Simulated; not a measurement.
Results of a calculation; reference values are marked as such.
Lu III, configuration [Xe] 4f14 6s1. Code: a radial shooting solver on a logarithmic mesh with Libxc functionals. Model: Dirac Kohn-Sham, BP86, spin-unpolarised, spherical densities, finite nucleus; Fermi nuclear charge, rms radius 5.37 fm.

Normalised radial functions P(r) = r R(r) (large component), r in bohr:

| r | 4f7/2 |
|---|---|
| 0.001506 | 0.0000 |
| 0.002358 | 0.0000 |
| 0.00372 | 0.0000 |
| 0.005869 | 0.0000 |
| 0.009186 | 0.0000 |
| 0.01449 | 0.0002 |
| 0.02287 | 0.0012 |
| 0.03608 | 0.0057 |
| 0.05647 | 0.0247 |
| 0.08909 | 0.0943 |
| 0.1406 | 0.2903 |
| 0.22 | 0.6640 |
| 0.3471 | 1.0794 |
| 0.5477 | 1.1617 |
| 0.8641 | 0.8447 |
| 1.352 | 0.4453 |
| 2.134 | 0.1633 |
| 3.367 | 0.0368 |
| 5.269 | 0.0037 |
| 8.314 | 0.0001 |

4f7/2: eigenvalue -26.316 eV, 0 radial nodes, <r> = 0.726 bohr, 90 % of the charge inside 1.25 bohr.

The calculation behind this took 0.15 s (wall time) on one thread (processor not recorded).
